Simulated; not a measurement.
All-electron atom: Mn XVI in [Ne]. Calculated with a radial shooting solver on a logarithmic mesh with Libxc functionals: non-relativistic Kohn-Sham, PBE, spin-polarised, spherical densities, point nucleus.

Normalised radial functions P(r) = r R(r), r in bohr:

r,2s,2p
0.003528,0.2413,0.0057
0.004378,0.2930,0.0087
0.005477,0.3563,0.0135
0.006853,0.4302,0.0207
0.008573,0.5145,0.0317
0.01073,0.6080,0.0484
0.01342,0.7074,0.0733
0.01665,0.8033,0.1084
0.02083,0.8929,0.1612
0.02607,0.9576,0.2368
0.03261,0.9769,0.3424
0.0408,0.9248,0.4857
0.05104,0.7734,0.6730
0.06386,0.4984,0.9062
0.07925,0.1073,1.1676
0.09915,-0.4117,1.4563
0.124,-0.9895,1.7247
0.1552,-1.5267,1.9179
0.1942,-1.8986,1.9749
0.2429,-1.9980,1.8522
0.3015,-1.8030,1.5637
0.3771,-1.3681,1.1449
0.4718,-0.8521,0.7071
0.5903,-0.4197,0.3537
0.7385,-0.1550,0.1357
0.9239,-0.0400,0.0373
1.147,-0.0072,0.0072
1.435,-0.0007,0.0008
1.795,0.0000,0.0000
2.245,0.0000,0.0000

2s: eigenvalue -1189.3 eV, 1 radial node at r = 0.0833 bohr, <r> = 0.278 bohr, 90 % of the charge inside 0.428 bohr. 2p: eigenvalue -1089.5 eV, 0 radial nodes, <r> = 0.243 bohr, 90 % of the charge inside 0.396 bohr.

Cost: the calculation behind this took 0.08 s of wall time on one thread (processor not recorded).
